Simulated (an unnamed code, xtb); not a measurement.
System: AlCl, charge 0, multiplicity 3. This is an excited triplet: at this geometry the singlet lies 2.97 eV lower at CCSD(T)/CBS(aug-cc-pV(T+d)Z,aug-cc-pV(Q+d)Z). SMILES: [Al][Cl]

Atoms: Al1, Cl2. Bonds: Al1-Cl2.

Optimised bond lengths (Å) and angles (degrees) at several levels: GFN1-xTB with xtb; HF/def2-TZVP with the unnamed code; SVWN5/def2-TZVP with the unnamed code; B3LYP-D3(BJ)/def2-TZVP with the unnamed code; PBE0/def2-TZVP with the unnamed code; wB97X-V/def2-TZVP with the unnamed code; MP2/def2-TZVP with the unnamed code.

```csv
coordinate,GFN1-xTB,HF/def2-TZVP,SVWN5/def2-TZVP,B3LYP-D3(BJ)/def2-TZVP,PBE0/def2-TZVP,wB97X-V/def2-TZVP,MP2/def2-TZVP
Al1-Cl2,2.106,2.111,2.103,2.125,2.110,2.109,2.113
```
